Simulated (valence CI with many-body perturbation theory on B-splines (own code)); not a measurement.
## Rg98+ in three bases

Computed by configuration interaction combined with many-body perturbation theory (CI+MBPT): three valence electrons over a frozen Dirac-Fock core [Ne], a basis of 9 s, 9 p, 8 d, 6 f, 3 g, 1 h functions for each j, with the one-electron correlation potential Σ1 (screened to all orders), the two-electron term Σ2, the three-electron term Σ3, Breit, model QED; selected single and double excitations, second order for the rest, scaled by the run's own slope (own B-spline code, finite nucleus).

The last digits are not significant, and no measured levels were compared; by estimate large intervals hold to a few tenths of a per cent, small ones and those within an open d or f shell to about a per cent. The start configuration was taken from a lighter ion of the sequence.

The reference run has the lowest level (3s^2 3p1/2) J=1/2 and an ionisation energy of 19111.6 eV. Its largest variational space holds 8385 state functions.

Levels are named by their leading jj configuration (3d3/2^4 stands for four electrons in 3d with j = 3/2), which in mixed levels can hold well under half, so a name can repeat and another be missing. Letters in brackets count levels of one name in rising energy.

Changed runs:
A. basis 6 s, 6 p, 5 d, 3 f, 1 g
B. basis 5 s, 5 p, 4 d, 2 f

Excitation energies of the reference run in eV, and shifts in cm⁻¹:

| Level | Reference | A | B |
| --- | --- | --- | --- |
| (3s 3p1/2^2) J=1/2 | 325.5 | -98 | -223 |
| (3s^2 3p3/2) J=3/2 | 2875.8 | +22 | -109 |
| (3s 3p1/2 3p3/2) J=3/2 [a] | 3143.5 | -186 | -802 |
| (3s 3p1/2 3p3/2) J=5/2 | 3175.4 | +131 | -90 |
| (3s 3p1/2 3p3/2) J=3/2 [b] | 3198.9 | +58 | -169 |
| (3s 3p1/2 3p3/2) J=1/2 | 3226.6 | +81 | -11 |
| (3s^2 3d3/2) J=3/2 | 3282.6 | +349 | +917 |
| (3s 3p1/2 3d3/2) J=3/2 [a] | 3492.2 | -104 | -633 |
| (3s 3p1/2 3d3/2) J=5/2 | 3527.3 | +249 | +178 |
| (3p1/2^2 3p3/2) J=3/2 | 3531.4 | -47 | -315 |
| (3s 3p1/2 3d3/2) J=1/2 | 3579.7 | +328 | +500 |
| (3s 3p1/2 3d3/2) J=3/2 [b] | 3605.7 | +296 | +795 |
| Ionisation energy (eV) | 19111.6 | -0.017 | -0.09 |

Run times: 3 timed runs behind this needed 7.2 to 13 s of wall time each, on one thread of Arm Neoverse V2. The hosts were shared with other jobs, which can slow a run.
